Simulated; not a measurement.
All-electron atom: Zr3+ in [Kr] 5p1 (not the ground configuration). Method: scalar-relativistic Kohn-Sham, r2SCAN, spin-polarised, spherical densities, finite nucleus; open shells are filled with parallel spins first (spin-orbit coupling, left out, can overturn this in heavy ions); meta-GGA in the generalised Kohn-Sham scheme; Fermi nuclear charge, rms radius 4.2694 fm; computed with a radial shooting solver on a logarithmic mesh with Libxc functionals.

Unscreened Slater integrals over Kohn-Sham orbitals (cm^-1). They are taken over the spin-up orbitals.

\begin{tabular}{lr}
integral & value \\ \hline
F0(5p,5p) & 59364 \\
F2(5p,5p) & 32899 \\
F0(5p,4p) & 74112 \\
F2(5p,4p) & 19305 \\
G0(5p,4p) & 4118.9 \\
G2(5p,4p) & 5404.3 \\
F0(5p,4s) & 74970 \\
G1(5p,4s) & 6004.5 \\
F0(5p,3d) & 80156 \\
F2(5p,3d) & 7212.6 \\
G1(5p,3d) & 2022.1 \\
G3(5p,3d) & 2009.0 \\
F0(4p,4p) & 149500 \\
F2(4p,4p) & 79243 \\
F0(4p,4s) & 156720 \\
G1(4p,4s) & 106670 \\
F0(4p,3d) & 193010 \\
F2(4p,3d) & 44263 \\
G1(4p,3d) & 14353 \\
G3(4p,3d) & 13749 \\
F0(4s,4s) & 165290 \\
F0(4s,3d) & 209990 \\
G2(4s,3d) & 17426 \\
F0(3d,3d) & 442730 \\
F2(3d,3d) & 216870 \\
F4(3d,3d) & 137520 \\
\end{tabular}

Derived for the open shells (J is the average intra-shell exchange parameter used in DFT+U). 5p: J = F2/5 = 6580 cm^-1.

The calculation behind this took 0.25 s of wall time on one thread (processor not recorded).
